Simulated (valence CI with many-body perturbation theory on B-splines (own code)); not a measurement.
# Level structure of Es XLIX

Level of theory: relativistic CI+MBPT: five valence electrons over a frozen Dirac-Fock core [Kr] 4d10, a basis of 7 s, 7 p, 7 d, 7 f, 4 g, 2 h functions for each j, with the one-electron correlation potential Σ1, the two-electron term Σ2, the three-electron term Σ3, Breit, model QED; selected CI, second order for the rest, scaled by the run's own slope (own B-spline code, finite nucleus).

The last digits are not significant, and no measured levels were compared; by estimate large intervals hold to a few tenths of a per cent, small ones and those within an open d or f shell to about a per cent. Among the levels kept, up to 920 cm⁻¹ of a level comes from second order outside the variational space, and about a tenth of that is noise between levels of different J, which matters for small intervals. Only levels of the ground parity were solved; by the run's estimate the other parity begins above the list, which can be wrong where configurations are misplaced.

Levels 46 to 90 of 194, with energies above the lowest level, (4f5/2^5) J=5/2. "Leading %" is the weight of the configuration and term that name the level; weights of strongly mixed levels are sums over their largest components and can fall short. In the jj column 3d3/2^4 stands for four electrons in 3d with j = 3/2. Lifetimes count E1, E2, E3, M1 and M2 decay at the calculated energies, and are blank where another channel may lead or the interval is too uncertain; long ones can be off by a factor of two.

| No. | Configuration | Term | J | E (cm⁻¹) | Leading % | Leading jj | g | Lifetime |
| --- | --- | --- | --- | --- | --- | --- | --- | --- |
| 46 | 4f⁵ | ²H° | 11/2 | 427490 | 34 | 4f5/2^3 4f7/2^2 (92 %) | 1.062 |  |
| 47 | 4f⁵ | ⁴F° | 9/2 | 427660 | 24 | 4f5/2^3 4f7/2^2 (86 %) | 1.037 | 44.0 μs |
| 48 | 4f⁵ | ²D° | 5/2 | 430810 | 35 | 4f5/2^3 4f7/2^2 (95 %) | 1.200 | 28.8 μs |
| 49 | 4f⁵ | ⁴G° | 7/2 | 431690 | 29 | 4f5/2^3 4f7/2^2 (87 %) | 1.117 | 11.2 μs |
| 50 | 4f⁵ | ²I° | 13/2 | 434800 | 30 | 4f5/2^3 4f7/2^2 (93 %) | 1.046 | 22.2 μs |
| 51 | 4f⁵ | ⁴P° | 1/2 | 458590 | 51 | 4f5/2^3 4f7/2^2 (95 %) | 1.450 | 6.91 μs |
| 52 | 4f⁵ | ⁴D° | 3/2 | 460350 | 33 | 4f5/2^3 4f7/2^2 (82 %) | 1.095 | 5.40 μs |
| 53 | 4f⁵ | ²H° | 9/2 | 465710 | 20 | 4f5/2^3 4f7/2^2 (82 %) | 1.020 | 7.02 μs |
| 54 | 4f⁵ | ⁶H° | 13/2 | 468970 | 23 | 4f5/2^3 4f7/2^2 (61 %) | 1.099 | 8.63 μs |
| 55 | 4f⁵ | ⁶P° | 7/2 | 470170 | 36 | 4f5/2^3 4f7/2^2 (72 %) | 1.219 | 14.1 μs |
| 56 | 4f⁵ | ⁴I° | 11/2 | 477250 | 24 | 4f5/2^2 4f7/2^3 (61 %) | 1.083 |  |
| 57 | 4f⁵ | ⁶H° | 15/2 | 483220 | 37 | 4f5/2^2 4f7/2^3 (87 %) | 1.096 | 5.49 μs |
| 58 | 4f⁵ | ⁴K° | 17/2 | 487030 | 48 | 4f5/2^3 4f7/2^2 (70 %) | 1.082 | 29.3 μs |
| 59 | 4f⁵ | ²K° | 13/2 | 499680 | 21 | 4f5/2^2 4f7/2^3 (57 %) | 1.053 | 6.29 μs |
| 60 | 4f⁵ | ⁴H° | 11/2 | 500280 | 20 | 4f5/2^3 4f7/2^2 (53 %) | 1.064 |  |
| 61 | 4f⁵ | ²H° | 9/2 | 500370 | 26 | 4f5/2^3 4f7/2^2 (75 %) | 1.027 | 21.7 μs |
| 62 | 4f⁵ | ⁴G° | 5/2 | 503100 | 33 | 4f5/2^2 4f7/2^3 (90 %) | 0.905 | 3.84 μs |
| 63 | 4f⁵ | ⁴H° | 7/2 | 505090 | 30 | 4f5/2^2 4f7/2^3 (86 %) | 1.031 | 3.49 μs |
| 64 | 4f⁵ | ⁴K° | 15/2 | 511160 | 35 | 4f5/2^2 4f7/2^3 (50 %) | 1.073 | 14.9 μs |
| 65 | 4f⁵ | ⁴G° | 9/2 | 514340 | 24 | 4f5/2^2 4f7/2^3 (73 %) | 1.109 | 5.10 μs |
| 66 | 4f⁵ | ⁴M° | 19/2 | 516030 | 60 | 4f5/2^2 4f7/2^3 (97 %) | 1.040 | 8.87 μs |
| 67 | 4f⁵ | ⁴K° | 17/2 | 516350 | 36 | 4f5/2^2 4f7/2^3 (79 %) | 1.061 | 8.48 μs |
| 68 | 4f⁵ | ⁴D° | 3/2 | 522260 | 33 | 4f5/2^2 4f7/2^3 (79 %) | 1.136 | 4.40 μs |
| 69 | 4f⁵ | ⁴D° | 7/2 | 522290 | 27 | 4f5/2^3 4f7/2^2 (57 %) | 1.152 | 12.8 μs |
| 70 | 4f⁵ | ⁴D° | 5/2 | 522610 | 32 | 4f5/2^3 4f7/2^2 (67 %) | 1.174 | 12.2 μs |
| 71 | 4f⁵ | ⁴G° | 9/2 | 527270 | 26 | 4f5/2^2 4f7/2^3 (85 %) | 1.056 | 5.14 μs |
| 72 | 4f⁵ | ⁴H° | 11/2 | 528250 | 32 | 4f5/2^3 4f7/2^2 (79 %) | 1.099 |  |
| 73 | 4f⁵ | ²I° | 13/2 | 528870 | 34 | 4f5/2^3 4f7/2^2 (83 %) | 1.061 | 38.7 μs |
| 74 | 4f⁵ | ⁴M° | 21/2 | 529480 | 52 | 4f5/2^2 4f7/2^3 (96 %) | 1.046 | 11.5 μs |
| 75 | 4f⁵ | ⁴P° | 1/2 | 530260 | 66 | 4f5/2^2 4f7/2^3 (93 %) | 1.710 | 4.89 μs |
| 76 | 4f⁵ | ⁴F° | 5/2 | 530490 | 31 | 4f5/2^3 4f7/2^2 (63 %) | 1.082 | 8.45 μs |
| 77 | 4f⁵ | ⁴L° | 19/2 | 531590 | 51 | 4f5/2^2 4f7/2^3 (99 %) | 1.064 | 9.54 μs |
| 78 | 4f⁵ | ⁴G° | 9/2 | 532590 | 23 | 4f5/2^3 4f7/2^2 (83 %) | 1.107 | 15.8 μs |
| 79 | 4f⁵ | ⁴K° | 15/2 | 533490 | 44 | 4f5/2^2 4f7/2^3 (68 %) | 1.054 | 11.8 μs |
| 80 | 4f⁵ | ⁴G° | 11/2 | 542380 | 29 | 4f5/2^2 4f7/2^3 (69 %) | 1.138 |  |
| 81 | 4f⁵ | ⁴D° | 3/2 | 542840 | 26 | 4f5/2^3 4f7/2^2 (60 %) | 1.268 | 11.7 μs |
| 82 | 4f⁵ | ²M° | 17/2 | 545190 | 41 | 4f5/2^2 4f7/2^3 (94 %) | 1.011 | 14.6 μs |
| 83 | 4f⁵ | ²K° | 13/2 | 546480 | 38 | 4f5/2^2 4f7/2^3 (92 %) | 1.065 |  |
| 84 | 4f⁵ | ⁴K° | 11/2 | 550930 | 21 | 4f5/2^2 4f7/2^3 (86 %) | 1.045 |  |
| 85 | 4f⁵ | ⁴G° | 5/2 | 551020 | 24 | 4f5/2^2 4f7/2^3 (80 %) | 1.015 | 4.12 μs |
| 86 | 4f⁵ | ⁴F° | 7/2 | 552860 | 36 | 4f5/2^2 4f7/2^3 (78 %) | 0.988 | 5.82 μs |
| 87 | 4f⁵ | ⁴D° | 1/2 | 557560 | 54 | 4f5/2^3 4f7/2^2 (71 %) | 0.681 |  |
| 88 | 4f⁵ | ⁴D° | 7/2 | 559900 | 32 | 4f5/2^2 4f7/2^3 (63 %) | 1.122 | 9.68 μs |
| 89 | 4f⁵ | ²H° | 11/2 | 561320 | 38 | 4f5/2^2 4f7/2^3 (92 %) | 1.041 |  |
| 90 | 4f⁵ | ²O° | 23/2 | 563770 | 100 | 4f5/2^2 4f7/2^3 (100 %) | 1.036 | 32.9 μs |

Where two levels of one J and parity lie close, their mixing, g and order are uncertain.

Cost: the calculation behind this needed 5.1 min (wall time) on one thread of Intel Xeon at 2.3 GHz. The host was shared with other jobs.
